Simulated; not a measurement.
Reactions of AlClFHSe, SMILES `[F][Al]([Cl])[SeH]`.

Isolated molecules relaxed with PBE0-D4/def2-TZVP; ΔE leaves out vibrations. CCSD(T)/CBS adds triple-zeta CCSD(T) − MP2 to the extrapolated MP2 energy (def2 sets, frozen cores). This one scheme is used for every species. Functionals use def2-TZVPP. Elements past krypton have def2 core potentials. For In, Se outer-core shells are correlated without core-valence functions, which leaves a few kJ/mol of doubt a bond. Scalar relativity is left out up to krypton. Each species was taken in one conformer, which may not be the lowest.

```json
{"reaction": "`[F][Al]([Cl])[SeH]` + CH₃OH → `C[O][Al]([F])[Cl]` + H₂Se", "ωB97X-V (eV)": "-0.16", "PBE-D4 (eV)": "-0.05"}
{"reaction": "`[F][Al]([Cl])[SeH]` + `C#C[Se]C` → `C[Se][Al]([F])[Cl]` + `C#C[SeH]`", "ωB97X-V (eV)": "0.17", "PBE-D4 (eV)": "0.17"}
{"reaction": "`[F][Al]([Cl])[SeH]` + H₂O → `[OH][Al]([F])[SeH]` + HCl", "ωB97X-V (eV)": "0.26", "PBE-D4 (eV)": "0.29"}
{"reaction": "`[F][Al]([Cl])[SeH]` + NH₃ → `[NH2][Al]([F])[Cl]` + H₂Se", "ωB97X-V (eV)": "0.22", "PBE-D4 (eV)": "0.31"}
{"reaction": "`[F][Al]([Cl])[SeH]` + `N=C=O` → `O=C=[N][Al]([F])[Cl]` + H₂Se", "ωB97X-V (eV)": "-0.22", "PBE-D4 (eV)": "-0.08"}
{"reaction": "`[F][Al]([Cl])[SeH]` + `CCCC(CC)CC` → `C[Se][Al]([F])[Cl]` + `CCC(CC)CC`", "ωB97X-V (eV)": "0.12", "PBE-D4 (eV)": "0.06"}
{"reaction": "`[F][Al]([Cl])[SeH]` + `[Cl][Al]([Cl])[Cl]` → `[F][Al]([Cl])[Cl]` + `[Cl][Al]([Cl])[SeH]`", "ωB97X-V (eV)": "0.00", "PBE-D4 (eV)": "-0.01"}
{"reaction": "`[F][Al]([Cl])[SeH]` + `C[NH][In]([CH3])[F]` → `C[NH][Al]([F])[Cl]` + `[CH3][In]([F])[SeH]`", "ωB97X-V (eV)": "-0.84", "PBE-D4 (eV)": "-0.81"}
{"reaction": "`[F][Al]([Cl])[SeH]` + H₂S → `[F][Al]([SH])[Cl]` + H₂Se", "ωB97X-V (eV)": "0.05", "PBE-D4 (eV)": "0.06"}
{"reaction": "`[F][Al]([Cl])[SeH]` + `CSC(=N)N` → `N=C(N)[SeH]` + `C[S][Al]([F])[Cl]`", "ωB97X-V (eV)": "0.22", "PBE-D4 (eV)": "0.19"}
```

Problem. Give the CCSD(T)/CBS values in the same order. (Estimate.)

Solution. Computed: -0.11, 0.18, 0.29, 0.27, -0.18, 0.11, -0.01, -0.79, 0.09, 0.22 eV.

Largest T1 diagnostic: 0.018, for `N=C=O`.

Wall times of runs on species here (2 to 26 atoms): PBE-D4/def2-TZVPP single point (27 runs), 0.2 to 7 s each on 2 to 6 threads, plus one NVIDIA H100 GPU for 2 of the runs; PBE0-D4/def2-TZVP vibrational analysis (24 runs), 0.8 s to 2.8 min each on 2 to 4 threads, plus one NVIDIA H100 GPU for one of the runs. They ran on various AMD EPYC, Arm Neoverse and Intel Xeon processors (where recorded). Some hosts and some GPUs were shared, and the program was a development build.
